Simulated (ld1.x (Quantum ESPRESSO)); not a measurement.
**Logarithmic derivatives: oxygen, RRKJ**

```
Element                 : oxygen
Generator               : ld1.x (Quantum ESPRESSO) 7.5
Type                    : norm-conserving RRKJ (Kleinman–Bylander form)
Functional              : PBEsol
Relativity              : scalar-relativistic
Frozen core             : [He]
Valence charge          : 6
Reference configuration : 2s2 2p2 (charge +2)
Partial waves           : 2p (bound): rc 1.85 bohr; 3d channel at 0.2 Ry: rc 1.55 bohr; 2s (bound): rc 0.80 bohr
Local potential         : the s channel
Core correction         : none
rho0                    : 0.005
```

The phase is arctan(r·u′/u) with u = r·R(r), unwrapped; energies in Ry, scanned from -6 to 5 Ry. A pole is an energy at which the radial function vanishes at the test radius. The pseudo phase is shifted by a multiple of π to meet the all-electron one at the reference energy, and phase errors are pseudo minus all-electron; the curves can meet again beyond the range given. Levels narrower than the energy grid can be missing from the lists of poles.

Problem. For each channel, where are the poles, and over which energies does the pseudopotential scatter like the atom?

Solution.

```tsv
channel	radius (bohr)	reference energy (Ry)	poles, all-electron	poles, pseudo	unbroken range about the reference energy with phases within 0.05 rad	phase error 1 Ry above the reference energy (rad)
s	1.99	-4.27	-3.93	-3.93	the whole range	-0.000
p	1.99	-3.17	-2.83	-2.82	below -0.6	+0.008
d	1.99	0.20	3.10	3.12	the whole range	+0.000
```

Phases in the s channel:

| E (Ry) | all-electron | pseudo |
| --- | --- | --- |
| -6.00 | 1.256 | 1.256 |
| -5.48 | 1.189 | 1.189 |
| -4.96 | 0.998 | 0.998 |
| -4.44 | -0.681 | -0.681 |
| -3.92 | -1.575 | -1.575 |
| -3.40 | -1.716 | -1.716 |
| -2.88 | -1.788 | -1.788 |
| -2.36 | -1.848 | -1.848 |
| -1.84 | -1.911 | -1.912 |
| -1.32 | -1.993 | -1.994 |
| -0.80 | -2.112 | -2.115 |
| -0.28 | -2.314 | -2.321 |
| 0.24 | -2.697 | -2.714 |
| 0.76 | -3.338 | -3.365 |
| 1.28 | -3.911 | -3.932 |
| 1.80 | -4.223 | -4.236 |
| 2.32 | -4.390 | -4.399 |
| 2.84 | -4.491 | -4.498 |
| 3.36 | -4.558 | -4.564 |
| 3.88 | -4.607 | -4.612 |
| 4.40 | -4.644 | -4.650 |
| 4.92 | -4.675 | -4.681 |

Time and hardware: the run behind this took 1.4 s on one thread (processor not recorded).
